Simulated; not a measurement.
A set of 12 reactions (group exchange), with CCSD(T)/CBS values in kJ/mol:

```tsv
reaction	ΔE
`C#CC([SiH3])[SiH3]` + `C[N]1[CH2][AlH]1` → `C[N]1[AlH][CH]1[SiH3]` + `C#CC[SiH3]`	-1.0
`C=C[Si@H](O)[Si@@H](O)Cl` + `[F][SnH3]` → `C=[CH][SnH2][F]` + `O[SiH2][SiH](O)Cl`	15.1
`[CH3][GaH][Se]C` + `[Cl][InH2]` → `C[Se][InH][Cl]` + `[CH3][GaH2]`	2.9
`CC1COC(=O)O1` + `N=C(N)[SiH3]` → `C[SiH2]C(=N)N` + `O=C1OCCO1`	-27.5
`C[CH]([GeH3])C#N` + `CC(Cl)CF` → `FC[CH](Cl)[GeH3]` + `CC(C)C#N`	14.8
`CC[CH2][SbH2]` + `FBF` → `FB(F)[CH2][SbH2]` + `CC`	-67.0
`CCC(C)F` + `F[SiH2]Cl` → `C[C@H](F)[Si@H](F)Cl` + `CC`	-2.7
`[F][Ge]([F])([Cl])[SeH]` + `CC(F)=C=N` → `N=C=C(F)[SeH]` + `[CH3][Ge]([F])([F])[Cl]`	58.2
`[CH3][GeH]([NH2])[OH]` + `O=C=CS` → `[NH2][GeH]([OH])[SH]` + `CC=C=O`	-65.0
`C[Se][BH][AlH2]` + GeH₄ → `C[Se][GeH3]` + `[BH2][AlH2]`	61.4
`[CH3][GeH]([NH2])[OH]` + `FC=C(F)F` → `[CH3][GeH]([OH])[F]` + `NC=C(F)F`	-112.1
`O[SiH2][SiH2]CF` + `[SH][GeH3]` → `O[SiH2][GeH2][SH]` + `FC[SiH3]`	-20.2
```

Program: an electronic-structure code. Geometries: PBE0-D4/def2-TZVP. ΔE: electronic, gas phase. CCSD(T)/CBS adds triple-zeta CCSD(T) − MP2 to the extrapolated MP2 energy (def2 sets, frozen cores). This one scheme is used for every species. Functionals use def2-TZVPP. B3LYP here is the variant with VWN-RPA as its local correlation; programs differ in this. def2 core potentials past Kr. For Ga, Ge, In, Sb, Se, Sn outer-core shells are correlated without core-valence functions, which leaves a few kJ/mol of doubt a bond. Scalar relativity is left out up to krypton. One conformer a species, not always the lowest.

Give the mean, mean absolute and largest difference (level minus CCSD(T)/CBS, kJ/mol) for: PBE-D4, B3LYP-D4, ωB97X-V, B2PLYP, PBE, PBE0, B3LYP, CCSD/def2-TZVPP, CCSD(T)/def2-TZVPP, MP2/def2-QZVPP, SCS-MP2/def2-QZVPP, HF/CBS(def2), MP2/CBS(def2), CCSD/CBS(def2). (Estimate.)

The program gave:
| level | mean | mean absolute | largest |
| --- | --- | --- | --- |
| PBE-D4 | 0.4 | 4.1 | -9.9 |
| B3LYP-D4 | -0.7 | 3.0 | -8.1 |
| ωB97X-V | 0.2 | 2.2 | -5.9 |
| B2PLYP | -1.0 | 1.8 | -4.6 |
| PBE | -0.4 | 3.9 | -8.7 |
| PBE0 | -0.3 | 3.2 | -8.9 |
| B3LYP | -1.8 | 3.1 | -8.9 |
| CCSD/def2-TZVPP | 0.8 | 1.8 | 4.8 |
| CCSD(T)/def2-TZVPP | 1.3 | 1.7 | 4.8 |
| MP2/def2-QZVPP | -0.4 | 2.1 | -5.0 |
| SCS-MP2/def2-QZVPP | -0.6 | 2.0 | -5.4 |
| HF/CBS(def2) | -1.9 | 6.3 | -28.9 |
| MP2/CBS(def2) | -1.0 | 2.2 | -5.8 |
| CCSD/CBS(def2) | -0.5 | 1.1 | -6.2 |

The largest T1 diagnostic in the set is 0.016, for `O=C=CS` (customary mark 0.02).

CCSD(T)/CBS is a level of theory with its own doubt, and the functionals carry their triple-zeta basis error, so these figures describe this set and don't rank the functionals.

Wall-clock times of runs on species here (4 to 14 atoms): PBE-D4/def2-TZVPP single point (46 runs), 0.7 to 7 s each on 2 to 4 threads, plus one NVIDIA H100 GPU for 2 of the runs; wB97X-V/def2-TZVPP single point (46 runs), 1.9 to 16 s each on 2 to 4 threads, plus one NVIDIA H100 GPU for 2 of the runs; PBE0-D4/def2-TZVP relaxation (46 runs), 2.5 to 85 s each on 2 to 4 threads, plus one NVIDIA H100 GPU for 3 of the runs; PBE0-D4/def2-TZVP vibrational analysis (34 runs), 5.5 s to 4.5 min each on 2 to 4 threads, plus one NVIDIA H100 GPU for one of the runs. They ran on various AMD EPYC, Arm Neoverse and Intel Xeon processors (where recorded). Some hosts and some GPUs were shared, so the times are rough. The program was a development build.
